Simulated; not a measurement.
Reactions of `O[Si](O)(S)[TeH]`.

Calculated with an electronic-structure code (gas phase, PBE0-D4/def2-TZVP geometries, no zero-point term in ΔE). CCSD(T)/CBS is the MP2 limit (def2-TZVPP, def2-QZVPP) plus CCSD(T) − MP2 in def2-TZVPP, frozen cores. This one scheme is used for every species. Double bonds are as drawn, so ΔE can hold a change between cis and trans. Functionals use def2-TZVPP. Elements past krypton have def2 core potentials. For Te outer-core shells are correlated without core-valence functions, which leaves a few kJ/mol of doubt a bond. One conformer a species, not always the lowest.

```
                                                            reaction  CCSD(T)/CBS(def2) (kJ/mol)
                  `O[Si](O)(S)[TeH]` + PH₃ → `P[TeH]` + `O[SiH](O)S`                           ?
      `O[Si](O)(S)[TeH]` + `C/C=N/C` → `C/C=N\C[TeH]` + `O[SiH](O)S`                         104
   `O[Si](O)(S)[TeH]` + `C=CC(C)C` → `CC(C)[TeH]` + `C=C[Si](O)(O)S`                          54
                 `O[Si](O)(S)[TeH]` + NH₃ → `N[Si](O)(O)[TeH]` + H₂S                           ?
      `O[Si](O)(S)[TeH]` + `[SiH3]S` → `S[SiH2][TeH]` + `O[SiH](O)S`                          -1
`O[Si](O)(S)[TeH]` + `N=C[SiH3]` → `N=C([SiH3])[TeH]` + `O[SiH](O)S`                          72
```

**Question.** Fill in the missing values. (Estimate.)

**Answer.** The program gave: `O[Si](O)(S)[TeH]` + PH₃ → `P[TeH]` + `O[SiH](O)S`: +31.5 kJ/mol; `O[Si](O)(S)[TeH]` + NH₃ → `N[Si](O)(O)[TeH]` + H₂S: -8.6 kJ/mol.

Largest T1 diagnostic: 0.013, for `N=C([SiH3])[TeH]`.

Wall times of runs on species here (3 to 15 atoms): PBE0-D4/def2-TZVPP single point (16 runs), 0.25 to 21 s each on 2 to 4 threads, plus one NVIDIA H100 GPU for one of the runs; CCSD(T)/def2-TZVPP single point (16 runs), 0.3 s to 17 min each on 2 to 4 threads, plus one NVIDIA H100 GPU for one of the runs. They ran on various AMD EPYC and Arm Neoverse processors (where recorded). Some hosts and some GPUs were shared, so the times are rough. The program was a development build.
